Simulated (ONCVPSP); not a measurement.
**LDA (Perdew-Wang 92) ONCV dataset for K, scalar-relativistic all-electron reference.**

Input for ONCVPSP 4.0.1:

```
# ATOM AND REFERENCE CONFIGURATION
# atsym  z   nc   nv     iexc    psfile
  K 19.00    5    1  -001012      upf
#
#   n    l    f
    1    0    2.00
    2    0    2.00
    2    1    6.00
    3    0    2.00
    3    1    6.00
    4    1    1.00
#
# PSEUDOPOTENTIAL AND OPTIMIZATION
# lmax
    2
#
#   l,   rc,      ep,       ncon, nbas, qcut
    0    3.85    0.37    5   10    1.70
    1    4.00    0.00    5    8    1.90
    2    3.25    0.04    3    7    3.40
#
# LOCAL POTENTIAL
# lloc, lpopt,  rc(5),   dvloc0
    4    5    2.95    4.00
#
# VANDERBILT-KLEINMAN-BYLANDER PROJECTORs
# l, nproj, debl
    0    2    0.50
    1    2    2.40
    2    2    3.10
#
# MODEL CORE CHARGE
# icmod, fcfact, rcfact
    2    0.40    0.70
#
# LOG DERIVATIVE ANALYSIS
# epsh1, epsh2, depsh
   -2.00    5.00    0.02
#
# OUTPUT GRID
# rlmax, drl
    6.00    0.01
#
# TEST CONFIGURATIONS
# ncnf
    2
# nvcnf
#   n    l    f
    2
    4    1    0.00
    4    0    1.00
#
    2
    4    1    0.00
    4    0    0.50
#
```

Command:

```bash
oncvpsp.x < K.dat > K.out
```

The program printed (shortened: citation, most of the input echo, consistency checks and plot data are left out):

```
ONCVPSP  (Optimized Norm-Conservinng Vanderbilt PSeudopotential)
scalar-relativistic version 4.0.1

#   n    l    f        energy (Ha)
    1    0    2.00    -1.2910174E+02
    2    0    2.00    -1.3000642E+01
    2    1    6.00    -1.0346102E+01
    3    0    2.00    -1.3481831E+00
    3    1    6.00    -7.4668297E-01
    4    1    1.00    -5.1814934E-02

Reference configufation results
  iterations    26
  all-electron total energy (Ha)   -6.00498833D+02

Begin loop to  construct optimized pseudo wave functions
and semi-local pseudopoentials for all angular momenta

WARNING wellstate: moderately localized bound state found for n= 4 l=  0
WARNING scattering state with energy  0.05000000
WARNING will be used for the first projector

   Wellstate for l =  0  n =  5
     eigenvalue =   0.0500
     asymptotic potential =   0.5500
     half-point radius = 14.7784

   Wellstate for l =  0  n =  6
     eigenvalue =   0.5500
     asymptotic potential =   1.0500
     half-point radius =  8.7979

Calculating optimized projector #   1

 for l=   0

    Fraction of norm inside rc  0.190576
    Optimizing pswf for qcut=   1.70 a_B^-1,  ecut=   1.44 Ha
    Residual kinetic energy error=  7.72D-04 Ha

    Energy error per electron        Cutoff
         Ha          eV             Ha
         0.01000     0.27211        0.59
         0.00100     0.02721        1.48
         0.00010     0.00272        7.91
         0.00001     0.00027       18.51

Calculating optimized projector #   2

 for l=   0

    Fraction of norm inside rc  0.175448
    Optimizing pswf for qcut=   1.70 a_B^-1,  ecut=   1.44 Ha
    Residual kinetic energy error=  1.26D-02 Ha

    Energy error per electron        Cutoff
         Ha          eV             Ha
         0.01000     0.27211        1.49
         0.00100     0.02721        3.15
         0.00010     0.00272        7.73
         0.00001     0.00027       17.30

   Wellstate for l =  1  n =  8
     eigenvalue =   2.3482
     asymptotic potential =   2.8482
     half-point radius =  7.2112

Calculating optimized projector #   1

 for l=   1

    Fraction of norm inside rc  0.129572
    Optimizing pswf for qcut=   1.90 a_B^-1,  ecut=   1.81 Ha
    Residual kinetic energy error=  5.86D-05 Ha

    Energy error per electron        Cutoff
         Ha          eV             Ha
         0.01000     0.27211        0.16
         0.00100     0.02721        0.34
         0.00010     0.00272        1.15
         0.00001     0.00027       10.16

Calculating optimized projector #   2

 for l=   1

    Fraction of norm inside rc  0.196732
    Optimizing pswf for qcut=   1.90 a_B^-1,  ecut=   1.81 Ha
    Residual kinetic energy error=  5.46D-01 Ha

    Energy error per electron        Cutoff
         Ha          eV             Ha
         0.01000     0.27211        4.38
         0.00100     0.02721        7.45
         0.00010     0.00272       12.07
         0.00001     0.00027       17.10

   Wellstate for l =  2  n =  4
     eigenvalue =   0.0400
     asymptotic potential =   0.5400
     half-point radius = 25.8384

   Wellstate for l =  2  n =  7
     eigenvalue =   3.1400
     asymptotic potential =   3.6400
     half-point radius =  5.3325

Calculating optimized projector #   1

 for l=   2

    Fraction of norm inside rc  0.266699
    Optimizing pswf for qcut=   3.40 a_B^-1,  ecut=   5.78 Ha
    Residual kinetic energy error=  2.19D-04 Ha

    Energy error per electron        Cutoff
         Ha          eV             Ha
         0.01000     0.27211        3.71
         0.00100     0.02721        5.08
         0.00010     0.00272        9.07
         0.00001     0.00027       24.72

Calculating optimized projector #   2

 for l=   2

    Fraction of norm inside rc  0.239106
    Optimizing pswf for qcut=   3.40 a_B^-1,  ecut=   5.78 Ha
    Residual kinetic energy error=  2.01D-02 Ha

    Energy error per electron        Cutoff
         Ha          eV             Ha
         0.01000     0.27211       12.31
         0.00100     0.02721       29.66
         0.00010     0.00272       61.80

Construct Vanderbilt / Kleinmman-Bylander projectors

B matrix Hermiticity error, ll=   0
   1   2    7.0472E-06

  Orthonormal projector coefficients -1.3177E+00  9.5001E-01

B matrix Hermiticity error, ll=   1
   1   2   -7.6735E-06

  Orthonormal projector coefficients -1.4333E+00  9.2068E-01

B matrix Hermiticity error, ll=   2
   1   2    2.7968E-05

  Orthonormal projector coefficients -3.1335E+00  2.0629E+00

Model core correction analysis
  based on d2Exc/dn_idn_j

d2excae - all-electron derivatives

   -3.050374D-02

d2excps - pseudofunction derivatives with no core correction

   -3.368659D-02

rms 2nd derivative error    3.182848E-03

amplitude prefactor, scale prefactor
   33.2210    1.0010

d2excps - pseudofunction derivatives with core correction

   -3.089539D-02

rms 2nd derivative error    3.916468E-04

Pseudoatom total energy   -0.101884

Diagnostic tests using Vanderbilt-Kleinman-Bylander pseudopotentials
  1 or more projectors used as specified by nproj input data

   l    rcore       rmatch      e in        delta e   norm test  slope test

   0   3.8690118   3.9864834   0.0500000   0.0000001   1.0000248   1.0000248
   0   3.8690118   3.9864834   0.5500000   0.0000006   1.0000525   1.0000525

   1   4.0104023   4.1321668  -0.0518149   0.0000001   1.0000021   1.0000015
   1   4.0104023   4.1321668   2.3481851   0.0000008   1.0000015   1.0000015

   2   3.2528094   3.3515717   0.0400000  -0.0000579   0.9995547   0.9995547
run_diag: lschvkbbe ERROR   2   5   2  60  3.14000000E+00  3.50400000E+00
   2   3.2528094   3.3515717   3.1400000   0.3640000   5.3391112   1.7351264

 Testing for bound ghosts
   n   l    E NL Schr. Eq   E Basis Diag.   E Cutoff

       0                       -0.112389     29.98  WARNING - GHOST(-)

   2   1       -0.051815       -0.045754     18.64

   3   2       -0.017413       -0.002183     24.40

 Testing for highly-localized positive-energy ghosts
       l    <radius>/rc     E Basis Diag.   E Cutoff

Test configuration 0

   n   l     f        eae           eps        diff
   1   0  2.0000 -129.10174398
   2   0  2.0000  -13.00064231
   2   1  6.0000  -10.34610204
   3   0  2.0000   -1.34818314
   3   1  6.0000   -0.74668297
   4   1  1.0000   -0.05181493   -0.05181487    6.48D-08

    Total energies and differences
      AE_ref= -6.00498833D+02  AE_tst= -6.00498833D+02  dif=  0.00D+00
      PS_ref= -1.01883842D-01  PS_tst= -1.01883842D-01  dif=  1.11D-16
      PSP excitation error= -1.11D-16

Test configuration 1

   n   l     f        eae           eps        diff
   1   0  2.0000 -129.04637694
   2   0  2.0000  -12.94506601
   2   1  6.0000  -10.29061733
   3   0  2.0000   -1.29290702
   3   1  6.0000   -0.69231739
   4   0  1.0000   -0.08921936   -0.08933110   -1.12D-04

    Total energies and differences
      AE_ref= -6.00498833D+02  AE_tst= -6.00558670D+02  dif= -5.98D-02
      PS_ref= -1.01883842D-01  PS_tst= -1.61791508D-01  dif= -5.99D-02
      PSP excitation error=  7.07D-05

Test configuration 2

   n   l     f        eae           eps        diff
   1   0  2.0000 -129.15289066
   2   0  2.0000  -13.05145916
   2   1  6.0000  -10.39700215
   3   0  2.0000   -1.39867694
   3   1  6.0000   -0.79751199
   4   0  0.5000   -0.16267638   -0.16271759   -4.12D-05

    Total energies and differences
      AE_ref= -6.00498833D+02  AE_tst= -6.00495887D+02  dif=  2.95D-03
      PS_ref= -1.01883842D-01  PS_tst= -9.89610405D-02  dif=  2.92D-03
      PSP excitation error=  2.28D-05
```

The run took about 4 s on one core of a shared server CPU.
